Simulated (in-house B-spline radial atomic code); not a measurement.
## Solving the quasi-particle equation for 6p of the actinium ion Ac³⁺

Configuration [Xe] 4f14 5d10 6s2 6p6, start Hartree-Fock, empty levels kept to 3200 hartree. Computed with a B-spline radial code for spherical atoms: all electrons, scalar-relativistic (spin-free one-electron X2C), finite nucleus, each spin shell either full or empty, empty states to l = 9 with an (l + 1/2)⁻⁴ tail; G0W0 by contour deformation at full frequency.

Without the two-electron picture change, the correlation of inner shells comes somewhat too large for so heavy an element.

Spin-orbit coupling, left out, splits p levels strongly here.

Spin-orbit coupling splits this shell strongly; the level is its average.

At the mean-field level ε = -46.602 eV the matrix elements are Σx = -24.311 eV, v_xc = -24.311 eV and Σc(ε) = -0.988 eV, and the slope of the correlation self-energy is dΣc/dω = -0.0370. The quasi-particle energy solves E = ε + Σx − v_xc + Σc(E).

What does the linearised equation give?

Z = 1/(1 − dΣc/dω) = 1/1.0370 = 0.9643. The first-order shift is Σx − v_xc + Σc(ε) = -24.311 − (-24.311) + (-0.988) = -0.988 eV, so E ≈ ε + Z × shift = -46.602 + 0.9643 × (-0.988) = -47.555 eV.

How does that compare with the full solution and with static screening?

Solving the equation at full frequency dependence gives E = -47.554 eV, where Σc = -0.953 eV and the weight is 0.964; the linearised value is off by 0 meV. Leaving Z out would give -47.590 eV. Static COHSEX puts -2.874 eV in place of Σc and gives -49.476 eV, 1.92 eV deeper.

Cost: the run behind this took 4.9 s of wall time on one thread of Arm Neoverse N1. The host was shared with other jobs.
